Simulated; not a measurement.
Total energies of Ru(C5H4Me)(CO)2(SCN) (C9H7NO2RuS) from the program at PBE0-D4/def2-SVP, gas phase (1 Eh = 27.2114 eV = 2625.5 kJ/mol). The reference geometry is relaxed at r2SCAN-D4/def2-SVP.

```json
{"state": "charge 0 singlet", "geometry": "reference", "energy (Eh)": "-1044.27846"}
{"state": "charge 1 doublet", "geometry": "reference", "energy (Eh)": "-1043.97835"}
{"state": "charge 1 doublet", "geometry": "relaxed at r2SCAN-D4/def2-SVP", "energy (Eh)": "-1043.99120"}
{"state": "charge 0 triplet", "geometry": "relaxed at r2SCAN-D4/def2-SVP", "energy (Eh)": "-1044.19646"}
```

In the def2 sets Ru takes a core potential; there is no spin–orbit coupling.

(1) Work out the vertical ionisation energy to the doublet.

(2) How much does the charge 1 doublet relax, and what is the adiabatic ionisation energy?

(3) Which of the charge 0 states is lowest, and how far above it are the others?

(1) E(charge 1 doublet) − E(charge 0 singlet) = -1043.97835 − (-1044.27846) = 0.30011 Eh = 8.17 eV. For comparison, −ε of the highest occupied level is 6.44 eV at this level, 1.73 eV less.

(2) Relaxation: -1043.97835 − (-1043.99120) = 0.01285 Eh = 0.35 eV. Adiabatic ionisation energy: 0.28726 Eh = 7.82 eV, without zero-point energy. 

(3) The singlet. triplet: -1044.19646 − (-1044.27846) = 0.08200 Eh = 215.3 kJ/mol. A quintet, which d6 allows, wasn't run and may lie lower.

Timing: 4 timed runs behind this (PBE0-D4/def2-SVP single point; inputs of 21 atoms) took 14 to 29 s of wall time each, on 4 threads of Arm Neoverse V1. Launch command: `dft run in.yaml --threads 4 --pin off --events-out ev --progress --plain --max-ram 6963MiB`. The hosts were shared, so the times are rough. The program was a development build.
